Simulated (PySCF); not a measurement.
**Assigning NMR signals**

Geometry:
| atom | x (Å) | y (Å) | z (Å) |
| --- | --- | --- | --- |
| O1 | 2.252 | 0.701 | -0.064 |
| C2 | 0.985 | 0.252 | -0.005 |
| C3 | -0.048 | 1.072 | -0.464 |
| C4 | -1.350 | 0.594 | -0.395 |
| C5 | -1.580 | -0.681 | 0.126 |
| N6 | -0.598 | -1.464 | 0.562 |
| C7 | 0.647 | -1.012 | 0.498 |
| H8 | 2.845 | 0.029 | 0.290 |
| H9 | 0.189 | 2.061 | -0.863 |
| H10 | -2.185 | 1.206 | -0.744 |
| H11 | -2.598 | -1.081 | 0.193 |
| H12 | 1.441 | -1.678 | 0.865 |

- B3LYP/pcJ-1 coupling constants (spin–dipole term only in couplings to heteroatoms)
- PBE0/pcSseg-1 with gauge-including orbitals
- geometry from PBE0-D3(BJ)/def2-SVP
- program: PySCF 2.14.0 with density-fitted response routines
- single conformer, in vacuum, no relativistic terms

Scale: $^{13}$C (184.41 ppm) and $^{1}$H (31.27 ppm) vs TMS (reference shieldings calculated alike).

Task: Assign these signals to the numbered atoms. $^{13}$C{$^{1}$H} NMR (computed): δ 157.3, 147.0, 139.6, 129.3, 125.5.

Result: 
157.3 → C2, aromatic carbon bearing oxygen: an ipso carbon deshielded by its heteroatom
147.0 → C5, aromatic CH next to a ring nitrogen: the adjacent pyridine-type nitrogen withdraws density from it
139.6 → C7, aromatic CH next to a ring nitrogen
129.3 → C4, aromatic CH: the aromatic region
125.5 → C3, aromatic CH

Task: Assign these signals to the numbered atoms. $^{1}$H NMR (600 MHz, computed): δ 8.33 (m, 1H), 8.13 (m, 1H), 7.24 (m, 1H), 7.16 (m, 1H), 3.85 (br s, 1H).

Result: 
8.33 → H11, hydrogen on an aromatic CH next to a ring nitrogen: ring current plus the neighbouring ring nitrogen
8.13 → H12, hydrogen on an aromatic CH next to a ring nitrogen
7.24 → H9, hydrogen on an aromatic CH: ring-current deshielding
7.16 → H10, hydrogen on an aromatic CH
3.85 → H8, hydrogen on a phenol-type oxygen: exchangeable; this is the value without hydrogen bonding to other molecules

H9 and H10 lie closer than the usual error of such a calculation, so a measured spectrum could show them in the other order.

Exchangeable OH/NH protons stand at their gas-phase positions; hydrogen bonding in a real sample shifts them, mostly to higher δ. Multiplet labels drop couplings under 1 Hz and merge nearly equal ones. Unscaled 3J(H,H) at this level run about 9 % above measured values. Shifts are as computed. Against solution values, carbons near 30 ppm lie about +2 ppm off and those near 130 ppm about +4 ppm. Of 246 compounds with measured shifts, 49 miss one by over three times the rms of a fit or turn the order of signals round; such compounds aren't used in these exercises.

Wall-clock times with 12 atoms in the input: PBE0/pcSseg-1 NMR shielding, 14 s; B3LYP/pcJ-1 indirect spin-spin coupling, 22 s. They ran on one thread (processor not recorded). Each time covers all that its run computed.
